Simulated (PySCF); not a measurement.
Cards and structures have been mixed up. Pair them.

Structures:
1. `O[SiH2]S[SiH3]`
2. `[GeH3][NH]C=O`
3. `FC[Si@H]1OCCC1`
4. `COC[Si@@H]([SiH3])[SiH2][SiH3]`

Card P (geometry PBE0-D3(BJ)/def2-SVP):
- Rotational constants A, B, C: 4.342, 1.378, 1.216 GHz
- Static isotropic polarisability (CAM-B3LYP/def2-SVPD): 74.3 au
- Isotropic shieldings of nuclei other than C and H, by class (GIAO CAM-B3LYP/pcSseg-1): 296 (1 O), 489 (1 F), 330 (1 Si) ppm
- Core binding energies (ΔSCF SCAN, pcX-2 on the ionised atom, pcseg-1 elsewhere, spin-free X2C, 2p3/2 from a spin–orbit splitting computed afterwards within the 2p shell): Si2p3/2 106.9, C1s 290.3, C1s 290.9, C1s 292.2, C1s 292.4, O1s 537.8, F1s 692.3, Si1s 1846.8 eV
- Lowest triplet excitation (Tamm–Dancoff) (TDA CAM-B3LYP/def2-SVPD): 6.58 eV
- HOMO energy (CAM-B3LYP/def2-SVPD): -9.26 eV
- Point group: C1

Card Q (geometry PBE0-D3(BJ)/def2-SVP):
* Rotational constants A, B, C: 9.140, 1.614, 1.417 GHz
* Static isotropic polarisability (CAM-B3LYP/def2-SVPD): 79.5 au
* Point group: Cs
* Isotropic shieldings of nuclei other than C and H, by class (GIAO PBE0/pcSseg-1): 308 (1 O), 357 (1 Si), 410 (1 Si), 798 (1 S) ppm
* Strongest line among the 10 lowest singlet transitions (TDDFT CAM-B3LYP/def2-SVPD): S9 at 7.78 eV (159 nm, f = 0.064)
* Vertical ionisation energy (ΔSCF CAM-B3LYP/def2-SVPD): 9.65 eV
* HOMO energy (CAM-B3LYP/def2-SVPD): -8.83 eV

Card R (geometry PBE0-D3(BJ)/def2-SVP):
- Rotational constants A, B, C: 1.101, 0.923, 0.664 GHz
- Static isotropic polarisability (wB97X-D/def2-SVPD): 149.5 au
- Lowest singlet excitation (TDDFT wB97X-D/def2-SVPD): 6.39 eV (194 nm, f = 0.137)
- Strongest line among the 10 lowest singlet transitions (TDDFT wB97X-D/def2-SVPD): S5 at 7.19 eV (172 nm, f = 0.166)
- Vertical ionisation energy (ΔSCF wB97X-D/def2-SVPD): 9.23 eV
- HOMO energy (wB97X-D/def2-SVPD): -9.27 eV

Card S (geometry PBE0-D3(BJ)/def2-SVP):
- Rotational constants A, B, C: 13.305, 2.725, 2.330 GHz
- Static isotropic polarisability (CAM-B3LYP/def2-SVPD): 54.8 au
- Vertical ionisation energy (ΔSCF CAM-B3LYP/def2-SVPD): 10.16 eV
- Core binding energies (ΔSCF SCAN, pcX-2 on the ionised atom, pcseg-1 elsewhere, spin-free X2C): C1s 293.8, N1s 405.4, O1s 537.2 eV
- Strongest line among the 10 lowest singlet transitions (TDDFT CAM-B3LYP/def2-SVPD): S7 at 7.92 eV (157 nm, f = 0.158)
- 13C chemical shifts (computed TMS as zero) by class (GIAO B97-2/pcSseg-2): 167.8 (1 C) ppm

Species are written as SMILES; each is one conformer at its optimised geometry, gas phase, non-relativistic unless stated. Electronic properties by PySCF. NMR classes are plain means over equivalent atoms (diastereotopic ones count apart unless rotation or inversion swaps them), as if these changed places fast.

Which card belongs to which structure?

P = 3, Q = 1, R = 4, S = 2. What ties each card to its structure:
- 1 (card Q), H6OSSi2, monoisotopic mass 110.0 u, 4 heavy atoms: an asymmetric top with C = 1.417 GHz; polarisability 79.5 au for 58 electrons.
- 2 (card S), CH5GeNO, monoisotopic mass 121.0 u, 4 heavy atoms: 1 C in 1 class; core lines of C, N and O; an asymmetric top with C = 2.330 GHz, the highest such constant on the cards; polarisability 54.8 au for 58 electrons.
- 3 (card P), C4H9FOSi, monoisotopic mass 120.0 u, 7 heavy atoms: core lines of C, F, O and Si; an asymmetric top with C = 1.216 GHz; polarisability 74.3 au for 64 electrons.
- 4 (card R), C2H14OSi4, monoisotopic mass 166.0 u, 7 heavy atoms: an asymmetric top with C = 0.664 GHz, the lowest such constant on the cards; polarisability 149.5 au for 90 electrons.

Timing: 13 timed runs behind this (inputs of 9 to 21 atoms) took 8.1 s to 15 min of wall time each (median 44 s), on one thread of various AMD EPYC, Arm Neoverse and Intel Xeon processors (where recorded). Among them: PBE0/pcSseg-1 NMR shielding (10 atoms), 8.1 s; CAM-B3LYP/pcSseg-1 NMR shielding (16 atoms), 40 s; B97-2/pcSseg-2 NMR shielding (9 atoms), 44 s; TDDFT CAM-B3LYP/def2-SVPD (3 runs, 9 to 16 atoms), 22 s to 6.3 min each; PBE0-D3(BJ)/def2-SVP geometry optimisation (4 runs, 9 to 21 atoms), 14 s to 9.5 min each; TDDFT wB97X-D/def2-SVPD (21 atoms), 15 min. Each time covers all that its run computed. Some hosts were shared with other jobs.
